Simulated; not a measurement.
Species: Pb10+. Configuration: [Xe] 4f13 5d5 (not the ground configuration). Method: scalar-relativistic Kohn-Sham, PBE, spin-polarised, spherical densities, finite nucleus; open shells are filled with parallel spins first (spin-orbit coupling, left out, can overturn this in heavy ions); Fermi nuclear charge, rms radius 5.5012 fm; computed with a radial shooting solver on a logarithmic mesh with Libxc functionals.

Unscreened Slater integrals over Kohn-Sham orbitals (hartree). They are taken over the spin-up orbitals.

\begin{tabular}{lr}
integral & value \\ \hline
F0(5d,5d) & 0.83362 \\
F2(5d,5d) & 0.44836 \\
F4(5d,5d) & 0.30656 \\
F0(5d,5p) & 0.89471 \\
F2(5d,5p) & 0.47161 \\
G1(5d,5p) & 0.58443 \\
G3(5d,5p) & 0.36995 \\
F0(5d,5s) & 0.92911 \\
G2(5d,5s) & 0.41228 \\
F0(5d,4f) & 1.0483 \\
F2(5d,4f) & 0.28583 \\
F4(5d,4f) & 0.13993 \\
G1(5d,4f) & 0.088196 \\
G3(5d,4f) & 0.089428 \\
G5(5d,4f) & 0.073600 \\
F0(5p,5p) & 0.97702 \\
F2(5p,5p) & 0.53162 \\
F0(5p,5s) & 1.0262 \\
G1(5p,5s) & 0.69168 \\
F0(5p,4f) & 1.1967 \\
F2(5p,4f) & 0.37963 \\
G2(5p,4f) & 0.13086 \\
G4(5p,4f) & 0.11574 \\
F0(5s,5s) & 1.0872 \\
F0(5s,4f) & 1.3064 \\
G3(5s,4f) & 0.16495 \\
F0(4f,4f) & 2.0529 \\
F2(4f,4f) & 1.0390 \\
F4(4f,4f) & 0.66608 \\
F6(4f,4f) & 0.48350 \\
\end{tabular}

Derived for the open shells (J is the average intra-shell exchange parameter used in DFT+U). 4f: F4/F2 = 0.641, F6/F2 = 0.465, J = (286 F2 + 195 F4 + 250 F6)/6435 = 0.08514 hartree. 5d: Racah B = F2/49 - 5 F4/441 = 0.005675 hartree, C = 35 F4/441 = 0.02433 hartree, C/B = 4.29, F4/F2 = 0.684, J = (F2 + F4)/14 = 0.05392 hartree.

Timing: the calculation behind this took 0.21 s of wall time on one thread (processor not recorded).
